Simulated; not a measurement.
Gas-phase electronic energies from the program, PBE0-D4/def2-TZVP geometries. CCSD(T)/CBS adds triple-zeta CCSD(T) − MP2 to the extrapolated MP2 energy (def2 sets, frozen cores). This one scheme is used for every species. Functionals use def2-TZVPP. Each species was taken in one conformer, which may not be the lowest.

Reaction (substitution at a C–F bond): `FC[SiH](F)F` + `BO` → `BOC[SiH](F)F` + H–F

```csv
level,ΔE (eV)
PBE-D4,-0.06
B2PLYP,-0.04
MP2/def2-TZVPP,-0.16
HF/def2-QZVPP,0.05
```

Q: What does CCSD(T)/CBS give? (Estimate.)

A: the program gave: -0.14 eV. The listed levels differ from it by 0.08, 0.10, -0.02, 0.19 eV.

Largest T1 diagnostic among the species: 0.014.

The D4 term adds −0.08 eV with B3LYP and −0.04 eV with PBE0; it sums over pairs of atoms, weighted by their polarisabilities, and B3LYP, whose exchange is more repulsive, gets the larger term. In def2-TZVPP, CCSD(T) changes the Hartree–Fock value by −0.17 eV (the triples alone add −0.02 eV) and MP2 changes it by −0.22 eV.

B3LYP here is the variant with VWN-RPA as its local correlation; programs differ in this.

CCSD(T)/CBS has its own doubt, a few kJ/mol and more with outer-core shells, so smaller differences from it don't rank the levels.

Wall times of runs on species here (2 to 11 atoms): PBE-D4/def2-TZVPP single point (4 runs), 0.2 to 2.8 s each; CCSD(T)/def2-TZVPP single point (4 runs), 0.25 s to 2.5 min each. They ran on 2 to 4 threads of Arm Neoverse V1 or Intel Xeon Platinum 8488C (where recorded). Some hosts were shared, and the program was a development build.
